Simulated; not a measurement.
Ideal-gas functions of C₂H₄BClO, SMILES `O=CCBCl` at 800 K and 1 bar, from a frequency run at PBE0-D4/def2-TZVP.

Molar mass 90.32 g/mol, point group C1 (symmetry number 1), electronic degeneracy 1, moments of inertia 29.378, 347.242, 353.569 u Å². Harmonic wavenumbers (cm⁻¹, unscaled): 55, 119, 221, 322, 504, 592, 814, 862, 943, 1000, 1052, 1118, 1152, 1271, 1396, 1421, 1842, 2648, 2902, 2992, 3136.

Use S(trans) = R[1.5 ln M + 2.5 ln T − 1.1517]; rotational temperatures θ = 24.2544 K / I; S(rot) = R[ln(√π/σ · √(T³/θAθBθC)) + 1.5]; for each mode x = 1.438777 ν̃/T, S = R[x/(eˣ − 1) − ln(1 − e⁻ˣ)] and H = RT x/(eˣ − 1); 1 cm⁻¹ = 0.0119627 kJ/mol; R = 8.31446 J/(mol·K).

Problem. By hand: the entropy, in J/(mol·K).

Solution. Translation 185.5. Rotation: θ = 0.8256, 0.0698, 0.0686 K, giving 123.6. Vibration, mode by mode: 27.55, 21.15, 16.04, 12.97, 9.41, 8.18, 5.85, 5.45, 4.85, 4.47, 4.15, 3.78, 3.60, 3.04, 2.55, 2.46, 1.35, 0.41, 0.28, 0.25, 0.20, in all 138.0. Electronic 0.0. Sum 447.1 J/(mol·K).

Problem. By hand: H − E and G − E in kJ/mol, counted from the electronic energy.

Solution. Zero-point energy ½ × 26362 × 0.0119627 = 157.7; thermal vibration 53.6; translation, rotation and pV give 4 RT = 26.6. H − E = 237.9 kJ/mol, and G − E = 237.9 − 800 × 447.1/1000 = -119.8 kJ/mol.

Vibration gives 31 % of the entropy, 48.7 J/(mol·K) of it from the modes under 150 cm⁻¹: soft modes count most, and the harmonic formula is weakest for them. The sum counts one conformer and one mirror image; others add a mixing term.

Wall-clock times of runs on this molecule (9 atoms): PBE0-D4/def2-TZVP relaxation, 49 s; PBE0-D4/def2-TZVP vibrational analysis, 2.4 min. They ran on 2 threads of Arm Neoverse V2. The hosts were shared, so the times are rough. The program was a development build.
